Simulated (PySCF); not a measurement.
PySCF was given this input:
```python
from pyscf import gto, scf, dft

mol = gto.M(
    atom='''
Si    0.63330735   -0.49250719    0.39430715
F     1.71690517    0.18298223   -0.56759529
N    -0.93849597    0.32172938    0.47529564
C    -1.85233845    0.36915532   -0.61385563
H     0.40725031   -1.78665894   -0.33423620
H     1.23599251   -0.39029681    1.70030958
H    -1.05958499    1.00469923    1.17176057
H    -2.90445710    0.35744141   -0.12980524
H    -1.71703999    1.31008764   -1.13888353
H    -1.78519967   -0.46105118   -1.25835066
''',
    basis='6-31g',
    verbose=4,
)

mf = dft.RKS(mol)
mf.xc = 'tpss'
mf.kernel()
g = mf.nuc_grad_method()
grad = g.kernel()
```

Question: What total energy does TPSS/6-31G, gradient in PySCF give?

Answer: -485.7894 Eh

Question: What is the computed Mulliken (on the basis functions themselves) charges in atom order (TPSS/6-31G, gradient)?

Answer: Si1 1.02, F2 -0.44, N3 -0.83, C4 -0.24, H5 -0.16, H6 -0.14, H7 0.32, H8 0.14, H9 0.16, H10 0.17

Question: Estimate the number of basis functions that TPSS/6-31G, gradient returns for this input.

Answer: 52
